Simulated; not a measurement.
Results of a calculation; reference values are marked as such.
Species: Ra13+. Configuration: [Xe] 4f14 5d7 (the NIST ground configuration). Code: a radial shooting solver on a logarithmic mesh with Libxc functionals. Model: Dirac Kohn-Sham, exchange-only LDA, spin-unpolarised, spherical densities, point nucleus; open shells fill j = l - 1/2 first.

Normalised radial functions P(r) = r R(r) (large component), r in bohr:

| r | 4f5/2 | 4f7/2 | 5p3/2 |
|---|---|---|---|
| 0.002731 | 0.0000 | 0.0000 | 0.0157 |
| 0.003613 | 0.0000 | 0.0000 | 0.0257 |
| 0.004819 | 0.0000 | 0.0000 | 0.0420 |
| 0.006377 | 0.0001 | 0.0000 | 0.0664 |
| 0.008505 | 0.0002 | 0.0001 | 0.1039 |
| 0.01134 | 0.0005 | 0.0004 | 0.1569 |
| 0.01501 | 0.0014 | 0.0011 | 0.2237 |
| 0.02002 | 0.0037 | 0.0031 | 0.3013 |
| 0.02649 | 0.0095 | 0.0082 | 0.3656 |
| 0.03533 | 0.0241 | 0.0215 | 0.3803 |
| 0.04712 | 0.0587 | 0.0537 | 0.2884 |
| 0.06234 | 0.1314 | 0.1223 | 0.0608 |
| 0.08315 | 0.2785 | 0.2633 | -0.2713 |
| 0.11 | 0.5258 | 0.5035 | -0.5146 |
| 0.1467 | 0.8967 | 0.8685 | -0.4218 |
| 0.1957 | 1.3196 | 1.2914 | 0.1016 |
| 0.259 | 1.6241 | 1.6048 | 0.6653 |
| 0.3454 | 1.6470 | 1.6440 | 0.6643 |
| 0.457 | 1.3424 | 1.3543 | -0.0915 |
| 0.6095 | 0.8401 | 0.8583 | -1.0305 |
| 0.8064 | 0.3937 | 0.4081 | -1.3276 |
| 1.076 | 0.1224 | 0.1292 | -0.9136 |
| 1.435 | 0.0228 | 0.0246 | -0.3536 |
| 1.898 | 0.0023 | 0.0026 | -0.0743 |
| 2.532 | 0.0001 | 0.0001 | -0.0065 |
| 3.35 | 0.0000 | 0.0000 | -0.0002 |
| 4.468 | 0.0000 | 0.0000 | 0.0000 |

4f5/2: eigenvalue -487.76 eV, 0 radial nodes, <r> = 0.383 bohr, 90 % of the charge inside 0.597 bohr. 4f7/2: eigenvalue -479.44 eV, 0 radial nodes, <r> = 0.388 bohr, 90 % of the charge inside 0.605 bohr. 5p3/2: eigenvalue -349.65 eV, 3 radial nodes at r = 0.0660, 0.187, 0.445 bohr, <r> = 0.821 bohr, 90 % of the charge inside 1.16 bohr.

Time and hardware: the calculation behind this took 0.13 s of wall time on one thread (processor not recorded).
